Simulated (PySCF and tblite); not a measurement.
Results of a calculation; reference values are marked as such.
Stationary points of C6H4N2O2 at GFN2-xTB, in Å:

Structure A

```
 1 C    -0.147   -1.389    0.426
 2 C     0.002    0.035   -0.012
 3 C    -1.109    0.952    0.150
 4 O    -1.089    2.138   -0.176
 5 C    -2.300    0.373    0.744
 6 N    -3.250   -0.062    1.211
 7 C     1.158    0.525   -0.569
 8 O     1.341    1.771   -0.971
 9 C     2.281   -0.340   -0.749
10 N     3.182   -1.031   -0.894
11 H    -0.374   -1.439    1.491
12 H     0.765   -1.949    0.238
13 H    -0.968   -1.869   -0.107
14 H     0.507    2.286   -0.804
```

Structure B

```
 1 C    -0.186   -1.363    0.432
 2 C    -0.111    0.074    0.017
 3 C    -1.300    0.918    0.199
 4 O    -1.398    2.091   -0.083
 5 C    -2.432    0.199    0.778
 6 N    -3.342   -0.327    1.229
 7 C     1.021    0.609   -0.519
 8 O     1.113    1.893   -0.897
 9 C     2.176   -0.204   -0.701
10 N     3.140   -0.799   -0.878
11 H    -0.429   -1.440    1.492
12 H     0.757   -1.874    0.253
13 H    -0.972   -1.878   -0.121
14 H     1.984    2.105   -1.257
```

Structure C

```
 1 C    -0.134   -1.351    0.544
 2 C    -0.053    0.044    0.015
 3 C    -1.201    0.946    0.259
 4 O    -1.169    2.154    0.211
 5 C    -2.424    0.236    0.615
 6 N    -3.397   -0.299    0.890
 7 C     1.023    0.512   -0.662
 8 O     1.052    1.717   -1.291
 9 C     2.175   -0.312   -0.847
10 N     3.130   -0.928   -0.995
11 H    -0.362   -1.344    1.610
12 H     0.801   -1.883    0.385
13 H    -0.935   -1.895    0.043
14 H     1.495    2.402   -0.779
```

Geometries: GFN2-xTB; energies: PBE0/pcSseg-1 + D3(BJ); zero-point and thermal terms from GFN2-xTB harmonic modes (soft modes blended into free rotors).

Problem. Which structure is a saddle point, and along which motion?

Solution. C: one imaginary mode (523i cm⁻¹ at GFN2-xTB, mostly on H14), along the rotation about the C7–O8 bond (torsion C2–C7–O8–H from 0° to 180°, rising).

Problem. Give their symmetry and energies above the lowest.

Solution. A Cs, 0.0 kcal/mol; B Cs, 11.6 kcal/mol; C C1, 15.2 kcal/mol.

Time and hardware: the run behind this (14 atoms in its input) took 99 s of wall time on one thread of Arm Neoverse V1, with a peak memory of 0.9 GiB. The host was shared with other jobs, which can slow a run.
